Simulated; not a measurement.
Reactions of `NC[Se][SiH3]`.

Computed with an electronic-structure code on PBE0-D4/def2-TZVP structures; ΔE is electronic, products minus reactants. CCSD(T)/CBS is the MP2 limit (def2-TZVPP, def2-QZVPP) plus CCSD(T) − MP2 in def2-TZVPP, frozen cores. This one scheme is used for every species. DFT in def2-TZVPP. For Ge, Se outer-core shells are correlated without core-valence functions, which leaves a few kJ/mol of doubt a bond. Scalar relativity is left out up to krypton. Each species was taken in one conformer, which may not be the lowest.

```csv
reaction,CCSD(T)/CBS(def2) (kcal/mol)
`NC[Se][SiH3]` + `F[SiH2]P` → `F[SiH2]P[SiH3]` + `NC[SeH]`,10.1
`NC[Se][SiH3]` + `CC(N)O` → `CC(O)N[SiH3]` + `NC[SeH]`,?
`NC[Se][SiH3]` + `[GeH3][SiH2][GeH3]` → `[SiH3][Se][GeH3]` + `NC[SiH2][GeH3]`,-14.3
`NC[Se][SiH3]` + `BCl` → `[SiH3][Se]BCl` + CH₃NH₂,-26.7
`NC[Se][SiH3]` + fluoromethane → `FC[Se][SiH3]` + CH₃NH₂,2.5
```

(1) Fill in the missing values. (Best estimate.)

Largest T1 diagnostic: 0.013, for `F[SiH2]P[SiH3]`.

Answers

(1) Computed: `NC[Se][SiH3]` + `CC(N)O` → `CC(O)N[SiH3]` + `NC[SeH]`: +6.3 kcal/mol.

Wall times of runs on species here (4 to 14 atoms): PBE0-D4/def2-TZVPP single point (14 runs), 0.55 to 6 s each; PBE0-D4/def2-TZVP vibrational analysis (10 runs), 3.1 s to 3.6 min each. They ran on 2 to 4 threads of various AMD EPYC, Arm Neoverse and Intel Xeon processors (where recorded). Some hosts were shared, and the program was a development build.
